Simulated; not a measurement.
Reactions of CH4FGaO2, SMILES `C[O][Ga]([OH])[F]`.

Program: an electronic-structure code. Geometries: PBE0-D4/def2-TZVP. ΔE: electronic, gas phase. CCSD(T)/CBS adds triple-zeta CCSD(T) − MP2 to the extrapolated MP2 energy (def2 sets, frozen cores). This one scheme is used for every species, atoms too. For atomizations the MP2-based limit and the directly extrapolated one differ by several kJ/mol either way, and by 10 to 25 for some Ge, Se and Sn compounds, so smaller differences from it don't rank the levels. DFT in def2-TZVPP. B3LYP here is the variant with VWN-RPA as its local correlation; programs differ in this. Open shells (•) are unrestricted, without spin–orbit coupling. Spin–orbit coupling would lower the free atoms: a little for C, F, O; clearly for Ga. Bonds to Br, Ga are less sure, by a few kJ/mol each and by 10 to 20 or more in all where they break to atoms, as the def2 sets lack core-valence functions. Scalar relativity is left out up to krypton. Each species was taken in one conformer, which may not be the lowest.

```json
{"reaction": "`C[O][Ga]([OH])[F]` → C• + F• + Ga• + 4 H• + 2 O•", "MP2/CBS(def2) (eV)": "35.63", "ωB97X-V (eV)": "34.33", "B3LYP-D4 (eV)": "33.92", "PBE-D4 (eV)": "34.93", "CCSD(T)/CBS(def2) (eV)": "34.49"}
{"reaction": "`C[O][Ga]([OH])[F]` + `COBS` → `C[O][Ga]([F])[SH]` + `COBO`", "MP2/CBS(def2) (eV)": "-1.01", "ωB97X-V (eV)": "-1.03", "B3LYP-D4 (eV)": "-1.08", "PBE-D4 (eV)": "-1.03", "CCSD(T)/CBS(def2) (eV)": "-1.03"}
{"reaction": "`C[O][Ga]([OH])[F]` + `[CH2]1[AlH][SiH2]1` → `C[CH]1[AlH][SiH2]1` + `[OH][Ga]([OH])[F]`", "MP2/CBS(def2) (eV)": "-0.61", "ωB97X-V (eV)": "-0.46", "B3LYP-D4 (eV)": "-0.46", "PBE-D4 (eV)": "-0.52", "CCSD(T)/CBS(def2) (eV)": "-0.53"}
{"reaction": "`C[O][Ga]([OH])[F]` + `CC` → `C[CH2][Ga]([OH])[F]` + CH₃OH", "MP2/CBS(def2) (eV)": "0.55", "ωB97X-V (eV)": "0.61", "B3LYP-D4 (eV)": "0.59", "PBE-D4 (eV)": "0.51", "CCSD(T)/CBS(def2) (eV)": "0.54"}
{"reaction": "`C[O][Ga]([OH])[F]` → `[OH][Ga][F]`• + `C[O]`•", "MP2/CBS(def2) (eV)": "4.55", "ωB97X-V (eV)": "3.93", "B3LYP-D4 (eV)": "3.65", "PBE-D4 (eV)": "3.65", "CCSD(T)/CBS(def2) (eV)": "4.19"}
{"reaction": "`C[O][Ga]([OH])[F]` + HCl → `C[O][Ga]([OH])[Cl]` + H–F", "MP2/CBS(def2) (eV)": "-0.46", "ωB97X-V (eV)": "-0.34", "B3LYP-D4 (eV)": "-0.36", "PBE-D4 (eV)": "-0.38", "CCSD(T)/CBS(def2) (eV)": "-0.42"}
{"reaction": "`C[O][Ga]([OH])[F]` + H₂S → `[OH][Ga]([F])[SH]` + CH₃OH", "MP2/CBS(def2) (eV)": "-0.45", "ωB97X-V (eV)": "-0.43", "B3LYP-D4 (eV)": "-0.44", "PBE-D4 (eV)": "-0.51", "CCSD(T)/CBS(def2) (eV)": "-0.44"}
{"reaction": "`C[O][Ga]([OH])[F]` + `CCCCCO` → `O[CH2][Ga]([OH])[F]` + `CCCCOC`", "MP2/CBS(def2) (eV)": "1.14", "ωB97X-V (eV)": "1.04", "B3LYP-D4 (eV)": "0.98", "PBE-D4 (eV)": "0.90", "CCSD(T)/CBS(def2) (eV)": "1.08"}
{"reaction": "`C[O][Ga]([OH])[F]` + `CO[CH2][AlH][F]` → `C[O][Ga]([F])[F]` + `CO[CH2][AlH][OH]`", "MP2/CBS(def2) (eV)": "0.35", "ωB97X-V (eV)": "0.28", "B3LYP-D4 (eV)": "0.29", "PBE-D4 (eV)": "0.29", "CCSD(T)/CBS(def2) (eV)": "0.34"}
{"reaction": "`C[O][Ga]([OH])[F]` + HBr → `C[O][Ga]([OH])[Br]` + H–F", "MP2/CBS(def2) (eV)": "-0.61", "ωB97X-V (eV)": "-0.45", "B3LYP-D4 (eV)": "-0.48", "PBE-D4 (eV)": "-0.51", "CCSD(T)/CBS(def2) (eV)": "-0.56"}
```

Largest T1 diagnostic: 0.019, for `C[O]`•.

Wall times of runs on species here (2 to 18 atoms): PBE-D4/def2-TZVPP single point (25 runs), 0.2 to 16 s each on 2 to 4 threads, plus one NVIDIA H100 GPU for 2 of the runs; PBE0-D4/def2-TZVPP single point (25 runs), 0.15 to 11 s each on 2 to 4 threads, plus one NVIDIA H100 GPU for 2 of the runs; B3LYP-D4/def2-TZVPP single point (25 runs), 0.25 to 17 s each on 2 to 4 threads, plus one NVIDIA H100 GPU for 2 of the runs; CCSD(T)/def2-TZVPP single point (25 runs), 0.25 s to 8.5 min each on 2 to 4 threads, plus one NVIDIA H100 GPU for 6 of the runs; PBE0-D4/def2-TZVP relaxation (25 runs), 0.6 s to 3 min each on 2 to 4 threads, plus one NVIDIA H100 GPU for 5 of the runs; PBE0-D4/def2-TZVP vibrational analysis (19 runs), 1.2 s to 9.2 min each on 2 to 4 threads, plus one NVIDIA H100 GPU for 2 of the runs. They ran on various AMD EPYC, Arm Neoverse and Intel Xeon processors (where recorded). Some hosts and some GPUs were shared, and the program was a development build.
